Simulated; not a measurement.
Exchange energies: the exact (Fock) value of the Kohn-Sham orbitals and density-functional approximations, as 100 (|E| - |E exact|)/|E exact|, negative where the magnitude is too small. Species: Fr4+ [Hg] 6p3; Es53+ [Kr] 4d10; Cu [Ar] 3d10 4s1; Pd [Kr] 4d10. Calculated with a radial shooting solver on a logarithmic mesh with Libxc functionals: non-relativistic Kohn-Sham, exchange-only B88, spin-polarised, spherical densities, point nucleus. Every spin shell is full or empty, so the densities are truly spherical. Functionals are evaluated on that one density, not self-consistently.

[
 {"functional": "exact (hartree)", "Fr4+": "-393.245", "Es53+": "-377.610", "Cu": "-65.5031", "Pd": "-138.892"},
 {"functional": "LDA", "Fr4+": "-3.71", "Es53+": "-4.29", "Cu": "-5.61", "Pd": "-4.95"},
 {"functional": "PBE", "Fr4+": "-0.38", "Es53+": "-0.39", "Cu": "+0.08", "Pd": "-0.35"},
 {"functional": "revPBE", "Fr4+": "-0.30", "Es53+": "-0.24", "Cu": "+0.30", "Pd": "-0.21"},
 {"functional": "PW91", "Fr4+": "0.00", "Es53+": "0.00", "Cu": "+0.52", "Pd": "+0.07"},
 {"functional": "PW86", "Fr4+": "-0.46", "Es53+": "-0.36", "Cu": "+0.70", "Pd": "-0.07"},
 {"functional": "OPTX", "Fr4+": "+1.95", "Es53+": "+1.76", "Cu": "+1.13", "Pd": "+1.21"},
 {"functional": "AM05", "Fr4+": "-3.52", "Es53+": "-3.95", "Cu": "-5.06", "Pd": "-4.59"},
 {"functional": "SOGGA", "Fr4+": "-1.79", "Es53+": "-2.01", "Cu": "-2.27", "Pd": "-2.27"},
 {"functional": "B86b", "Fr4+": "-0.04", "Es53+": "-0.01", "Cu": "+0.60", "Pd": "+0.08"},
 {"functional": "G96", "Fr4+": "+0.43", "Es53+": "+0.47", "Cu": "+0.78", "Pd": "+0.41"},
 {"functional": "APBE", "Fr4+": "+0.19", "Es53+": "+0.25", "Cu": "+1.00", "Pd": "+0.41"},
 {"functional": "revTPSS", "Fr4+": "-0.93", "Es53+": "-0.92", "Cu": "-0.27", "Pd": "-0.83"},
 {"functional": "Tao-Mo", "Fr4+": "-0.87", "Es53+": "-0.83", "Cu": "-0.10", "Pd": "-0.72"},
 {"functional": "TASK", "Fr4+": "-1.78", "Es53+": "-1.85", "Cu": "-2.39", "Pd": "-2.27"}
]

Time and hardware: 4 timed runs behind this took 0.26 to 0.42 s of wall time each, on one thread (processor not recorded).
